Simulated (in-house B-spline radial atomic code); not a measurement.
Settings and results of a run for the mendelevium ion Md⁶⁺. Computed with a B-spline radial code for spherical atoms: scalar-relativistic (X2C) LDA PW92, spin-polarised, spherical fractional occupations, Fermi nucleus of rms radius 5.89206 fm.

Command:
```bash
python run_scf.py task.json out
```
Settings (nuclear radius in fm, mass in u):
```
Z                101
configuration    [Rn] 5f9
hamiltonian      x2c
method           lda,pw
spin_polarised   True
nucleus          fermi
rms_radius       5.89206
atomic_mass      258.09843
speed_of_light   137.035999084
```

Output (hartree, bohr):
```
 radial grid: 68 intervals, B-splines of order 8, outer radius 28.6567 bohr

 iter        energy (Eh)    residual
    1      -35602.215313    2.17e+00
    2      -35620.995671    8.39e-01
    3      -35634.019688    2.14e-01
    4      -35634.671101    6.97e-02
    5      -35634.731963    2.68e-02
    6      -35634.741894    4.40e-03
    7      -35634.742067    1.99e-03
    8      -35634.742182    1.35e-04
    9      -35634.742182    2.88e-06
   10      -35634.742182    1.39e-07

 total energy                    -35634.74218
 kinetic                           46246.6547
 electron-nucleus                 -94188.7607
 Hartree                           12866.2255
 exchange-correlation               -558.8618

 orbital      occ     eigenvalue          <r>       <r^2>       <1/r>       r_max
 1s up      1.000     -5343.8363    0.0108167 0.000172714     174.977    0.005658
 1s down    1.000     -5343.8364    0.0108167 0.000172714     174.977    0.005658
 2s up      1.000     -1038.9199     0.048401  0.00285499     42.6014     0.04133
 2s down    1.000     -1038.9178    0.0484007  0.00285496     42.6015     0.04133
 2p up      3.000      -841.9927    0.0465024  0.00267491     28.2042     0.03556
 2p down    3.000      -841.9907    0.0465021  0.00267487     28.2043     0.03556
 3s up      1.000      -272.4146       0.1274   0.0187554     14.7242      0.1187
 3s down    1.000      -272.3824     0.127395    0.018754     14.7252      0.1187
 3p up      3.000      -218.6630     0.133134   0.0207028     10.9871      0.1229
 3p down    3.000      -218.6294     0.133128   0.0207013     10.9877      0.1229
 3d up      5.000      -174.4952     0.123017   0.0176873      9.7355      0.1014
 3d down    5.000      -174.4674     0.123009   0.0176851     9.73615      0.1014
 4s up      1.000       -75.4026     0.274783   0.0854471     6.15445      0.2634
 4s down    1.000       -75.3793     0.274792   0.0854488     6.15361      0.2635
 4p up      3.000       -57.7883     0.298536    0.101392      4.8725      0.2844
 4p down    3.000       -57.7665     0.298515     0.10137     4.87242      0.2845
 4d up      5.000       -41.1936     0.310405    0.110851     4.29043      0.2885
 4d down    5.000       -41.1696     0.310337    0.110789     4.29083      0.2885
 5s up      1.000       -19.9782     0.555975    0.345853     2.75229      0.5343
 5s down    1.000       -19.8826     0.555161    0.344882     2.75853      0.5338
 5p up      3.000       -14.2336     0.626715    0.441006        2.23      0.5954
 5p down    3.000       -14.1192     0.625795    0.439819     2.23483      0.5946
 4f up      7.000       -25.1220      0.29981    0.104303     3.93063      0.2457
 4f down    7.000       -25.0887     0.299714    0.104208     3.93113      0.2458
 5d up      5.000        -8.5244      0.72212    0.591173     1.85499      0.6653
 5d down    5.000        -8.3979     0.721577    0.590637     1.85784      0.6642
 6s up      1.000        -5.2831      1.16779     1.51703     1.18722       1.093
 6s down    1.000        -5.1849      1.17487     1.53576     1.17756       1.096
 6p up      3.000        -3.7585      1.39516     2.16801    0.940696       1.287
 6p down    3.000        -3.6875      1.40797     2.20791    0.929653       1.295
 5f up      7.000        -3.3747     0.941344     1.03741     1.38183      0.7833
 5f down    2.000        -3.2539     0.949246     1.05825     1.37388       0.783

 Slater integrals (Eh)
   F0(6p up,6p up)               0.643912
   F2(6p up,6p up)               0.355175
   F0(6p up,6p down)             0.641018
   F2(6p up,6p down)             0.353721
   F0(6p up,5f up)               0.737103
   F2(6p up,5f up)               0.319490
   G2(6p up,5f up)               0.182134
   G4(6p up,5f up)               0.140667
   F0(6p up,5f down)             0.735440
   F2(6p up,5f down)             0.319750
   F0(6p down,6p down)           0.638173
   F2(6p down,6p down)           0.352338
   F0(6p down,5f up)             0.732110
   F2(6p down,5f up)             0.315771
   F0(6p down,5f down)           0.730482
   F2(6p down,5f down)           0.316072
   G2(6p down,5f down)           0.182306
   G4(6p down,5f down)           0.140136
   F0(5f up,5f up)               0.959706
   F2(5f up,5f up)               0.487174
   F4(5f up,5f up)               0.322472
   F6(5f up,5f up)               0.238481
   F0(5f up,5f down)             0.956014
   F2(5f up,5f down)             0.484389
   (list cut)
```

Time taken, with all properties: 0.86 s on 1 thread of Intel(R) Xeon(R) Platinum 8259CL CPU @ 2.50GHz (shared host).

One-electron X2C: radii and densities carry no picture-change correction, so inner-shell <1/r> comes out high (for 1s by about 2 % at Z = 33, 5 % at 54, 10 % at 75, 30 % at 118) and <r> low.
